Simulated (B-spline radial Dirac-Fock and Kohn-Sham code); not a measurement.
# Scattering functions of Bh⁶⁶⁺

System: the Bh⁶⁶⁺ ion in the configuration 1s2 2s2 2p6 3s2 3p6 3d10 4s2 4p6 4d5 (predicted ground configuration).

Input of the calculation (task.json; shells as n, l, electrons):

```json
{"items": [{
  "Z": 107,
  "q": 66,
  "cfg": [[1, 0, 2], [2, 0, 2], [2, 1, 6], [3, 0, 2], [3, 1, 6], [3, 2, 10], [4, 0, 2], [4, 1, 6], [4, 2, 5]],
  "A": 270,
  "rrms": 5.9733,
  "do": ["scatter"],
  "s": [0.0, 0.05, 0.1, 0.15, 0.2, 0.25, 0.3, 0.35, 0.4, 0.45, 0.5, 0.6, 0.7, 0.8, 0.9, 1.0, 1.1, 1.2, 1.4, 1.6, 1.8, 2.0, 2.5, 3.0, 3.5, 4.0, 5.0, 6.0],
  "pz": [0, 0.1, 0.2, 0.3, 0.4, 0.5, 0.6, 0.8, 1.0, 1.2, 1.4, 1.6, 1.8, 2.0, 2.5, 3.0, 4.0, 5.0, 7.0, 10.0, 15.0, 20.0, 30.0, 40.0, 60.0, 100.0],
  "hv_scatter": [5000, 17479.3, 20000, 30000, 100000, 200000, 500000, 1000000]
}]}
```

Command: `python xray_run.py task.json out`

Method: configuration-average Dirac-Fock orbitals. Computed with a B-spline atomic structure program. f₀ is the Fourier transform of the spherical electron density, S the Waller-Hartree incoherent function, and s = sin θ/λ.

```tsv
s (Å⁻¹)	f₀	S
0	41.000	0.000
0.05	40.978	0.020
0.1	40.912	0.079
0.15	40.802	0.177
0.2	40.648	0.312
0.25	40.453	0.485
0.3	40.216	0.693
0.35	39.939	0.934
0.4	39.624	1.206
0.45	39.271	1.508
0.5	38.883	1.837
0.6	38.010	2.566
0.7	37.021	3.373
0.8	35.936	4.236
0.9	34.772	5.137
1	33.552	6.060
1.1	32.293	6.989
1.2	31.016	7.913
1.4	28.472	9.714
1.6	26.037	11.426
1.8	23.795	13.038
2	21.792	14.552
2.5	17.873	17.930
3	15.186	20.726
3.5	13.182	22.988
4	11.486	24.855
5	8.642	27.889
6	6.679	30.314
```

f₀ starts at the number of electrons, 41, and has fallen to half at s ≈ 2.16 Å⁻¹. The sum of ⟨r²⟩ over the electrons is 1.201 bohr².
